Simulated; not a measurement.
Results of a calculation; reference values are marked as such.
Kinetic energies: the exact non-interacting value of the Kohn-Sham orbitals and orbital-free approximations, in hartree. Species: Pb2+ [Hg]; Ti19+ [He] 2s1; Tl77+ [He] 2s2. Code: a radial shooting solver on a logarithmic mesh with Libxc functionals. Model: non-relativistic Kohn-Sham, exchange-only LDA, spin-polarised, spherical densities, point nucleus. Every spin shell is full or empty, so the densities are truly spherical. Functionals are evaluated on that one density, not self-consistently.

functional         Pb2+    Ti19+    Tl77+
exact           19509.7  520.311  8066.68
Thomas-Fermi      18617   468.53   7152.9
von Weizsacker   6845.9   482.29   6942.5
TF + vW           25463   950.83    14095
TF + vW/9         19377   522.12   7924.3
TF + vW/5         19986   564.99   8541.4
LC94              19514   521.12   7929.7
APBEK             19519   520.86   7932.5
revAPBEK          19545   525.07   7991.5
Perdew 92         19379   522.23   7925.8
Thakkar           19356   522.04   7941.7
Pearson           19348   499.09   7612.5
DePristo-Kress    19471   519.46   7841.1

Run times: 3 timed runs behind this needed 0.09 to 0.41 s of wall time each, on one thread (processor not recorded).
